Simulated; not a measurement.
Calculated with an electronic-structure code (gas phase, PBE0-D4/def2-TZVP geometries, no zero-point term in ΔE). CCSD(T)/CBS adds triple-zeta CCSD(T) − MP2 to the extrapolated MP2 energy (def2 sets, frozen cores). This one scheme is used for every species. Functionals use def2-TZVPP. Each species was taken in one conformer, which may not be the lowest.

Consider the hydrogenolysis of the Si–C bond: `C[SiH](C)OP` + H₂ → `C[SiH2]OP` + CH₄.

**Question.** Is it downhill or uphill in electronic energy at CCSD(T)/CBS, and by how much? (Estimate.)

**Answer.** Computed: Downhill: ΔE = -0.18 eV.

**Question.** What do these levels give: PBE-D4, r2SCAN-D4, ωB97X-V, ωB97M-V, B2PLYP, PBE, PBE0, MP2/def2-TZVPP, CCSD/def2-TZVPP, HF/def2-QZVPP, MP2/def2-QZVPP, SCS-MP2/def2-QZVPP? (Estimate.)

**Answer.** The program gave: PBE-D4 -0.16, r2SCAN-D4 -0.16, ωB97X-V -0.20, ωB97M-V -0.17, B2PLYP -0.26, PBE -0.22, PBE0 -0.24, MP2/def2-TZVPP -0.15, CCSD/def2-TZVPP -0.24, HF/def2-QZVPP -0.43, MP2/def2-QZVPP -0.14, SCS-MP2/def2-QZVPP -0.21 eV.

Largest T1 diagnostic among the species: 0.012.

The D4 term adds +0.10 eV with B3LYP and +0.06 eV with PBE0; it sums over pairs of atoms, weighted by their polarisabilities, and B3LYP, whose exchange is more repulsive, gets the larger term. In def2-TZVPP, CCSD(T) changes the Hartree–Fock value by +0.23 eV (the triples alone add +0.04 eV) and MP2 changes it by +0.28 eV.

B3LYP here is the variant with VWN-RPA as its local correlation; programs differ in this.

Wall times of runs on species here (2 to 14 atoms): B97M-V/def2-TZVPP single point (2 runs), 0.15 to 1 s each on 2 threads; PBE0-D4/def2-TZVPP single point (4 runs), 0.05 to 15 s each on 2 to 4 threads; wB97M-V/def2-TZVPP single point (4 runs), 0.15 to 31 s each on 2 to 4 threads; MP2/def2-QZVPP single point (2 runs), 18 to 98 s each on 4 threads. They ran on AMD EPYC 9R14 or Arm Neoverse V1 (where recorded). Some hosts were shared, and the program was a development build.
